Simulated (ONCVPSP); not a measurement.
**radon: one change to an ONCV potential, before and after**

ONCVPSP 4.0.1 input, shortened (lines: element, Z, core and valence counts, functional; n l f; lmax; l rc ep ncon nbas qcut; lloc lpopt rc5 dvloc0; l nproj debl; icmod fcfact rcfact), LDA (Perdew-Zunger), scalar-relativistic:

```
  Rn 86.00   10    5        3      upf
    1    0    2.00
    2    0    2.00
    2    1    6.00
    3    0    2.00
    3    1    6.00
    3    2   10.00
    4    0    2.00
    4    1    6.00
    4    2   10.00
    4    3   14.00
    5    0    2.00
    5    1    6.00
    5    2   10.00
    6    0    2.00
    6    1    4.00
    2
    0    1.40    0.00    3    7   10.00
    1    1.10    0.00    4    9   12.70
    2    1.80    0.00    3    8    6.80
    4    3    1.05    0.00
    0    2    3.40
    1    2    2.10
    2    2    2.10
    3    3.50    1.70
```

In the d channel the program set the typed energies aside and used -2.433, 0.250 Ha.

All-electron outer shells of the reference configuration (LDA (Perdew-Zunger), scalar-relativistic, ld1.x):

```
shell  level (eV)  outermost node (bohr)  outermost maximum (bohr)
   4d     -539.24                   0.18                      0.36
   4f     -237.11                      –                      0.32
   5s     -221.82                   0.42                      0.72
   5p     -147.80                   0.45                      0.80
   5d      -66.21                   0.48                      0.94
   6s      -40.87                   0.90                      1.62
   6p      -25.21                   1.03                      1.98
```

Change: d: qcut 8.

Cutoffs: the cutoffs (Ha) at which the residual kinetic energy of the hardest occupied pseudo-wave falls to 1 and 0.1 mHa per electron; they do not see the model core or the augmentation charge, which bear on the density cutoff. Errors are all-electron minus pseudo energies relative to the spin-unpolarised reference configuration.

Q: How do hardness, ghosts and transferability respond?

A: The potential gets neither clearly harder nor softer (61 Ha and 69 Ha → 61 Ha and 69 Ha); the p channel sets the loose cutoff, while the largest relative change is in d, which becomes harder; the errors of the 4 common tests hardly move; neither file shows a bound ghost.

| quantity | base | changed |
| --- | --- | --- |
| cutoff, loose | 61 Ha | 61 Ha |
| cutoff, tight | 69 Ha | 69 Ha |
| loose cutoff by channel | s 35 Ha, p 61 Ha, d 22 Ha | s 35 Ha, p 61 Ha, d 25 Ha |
| bound ghosts | none | none |
| GHOST(+) flags under 300 eV | s at 280.5 eV | s at 280.5 eV |
| error for 5s2 5p6 5d10 6s2 6p6, meV [ΔE -32.56 eV] | +14 | +14 |
| error for 5s2 5p6 5d10 6s2 6p5, meV [ΔE -20.62 eV] | +9.3 | +9.4 |
| error for 5s2 5p6 5d10 6s2 6p3, meV [ΔE 29.99 eV] | -15 | -15 |
| error for 5s2 5p6 5d10 6s1 6p6, meV [ΔE -5.53 eV] | +0.2 | +0.4 |
| s: phases at 1.42 bohr within 0.05 rad from the reference energy up to (Ha; the scan ends near 5) | to the end of the scan | to the end of the scan |
| p: phases at 1.12 bohr within 0.05 rad from the reference energy up to (Ha; the scan ends near 5) | to the end of the scan | to the end of the scan |
| d: phases at 1.83 bohr within 0.05 rad from the reference energy up to (Ha; the scan ends near 5) | to the end of the scan | to the end of the scan |
| rms error of d²Exc/dni dnj with the model core, mHa | 1.90 | 1.81 |

Cost: two timed runs behind this needed 3.2 s of wall time each, on one thread (processor not recorded).
